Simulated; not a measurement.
C2H6BrGa⁻, that is GaMe2Br with one electron more. Total charge -1; doublet. Geometry r2SCAN-D4/def2-SVP, that of the neutral singlet; atoms count from 1.

```csv
atom,x (Å),y (Å),z (Å)
Ga1,0.127,-0.519,-0.092
C2,-1.404,0.156,-1.104
H3,-1.076,0.954,-1.791
H4,-2.149,0.599,-0.422
H5,-1.884,-0.639,-1.691
C6,1.270,0.404,1.200
H7,0.682,0.664,2.096
H8,1.650,1.346,0.774
H9,2.119,-0.222,1.507
Br10,0.665,-2.743,-0.477
```

The highest occupied level of the charge -1 doublet lies above zero (up to 1.62 eV). By energy differences it is unbound by 0.46 eV (vertical, to the charge 0 singlet, at PBE0-D4/def2-TZVPD) and held by the finite basis.

(1) Estimate the Mulliken populations from the PBE0/def2-TZVPD orbitals of the program.

(2) Where does the spin sit?

Answers

(1) 
```csv
atom,charge (e),spin (α − β)
Ga1,-1.25,1.77
C2,-0.37,-0.27
H3,0.15,0.04
H4,0.19,0.03
H5,0.12,0.09
C6,-0.36,-0.29
H7,0.20,0.02
H8,0.10,0.10
H9,0.15,0.05
Br10,0.06,-0.54
```
Mulliken values and Mayer orders depend strongly on the basis. With diffuse functions, as here, like atoms can get unlike values, and bond orders can come out too low or too high.

(2) Summed by element: Ga 1.77, C -0.56, H 0.33, Br -0.54, of 1 unpaired in all. Largest on single atoms: Ga1 1.77, Br10 -0.54, C6 -0.29.
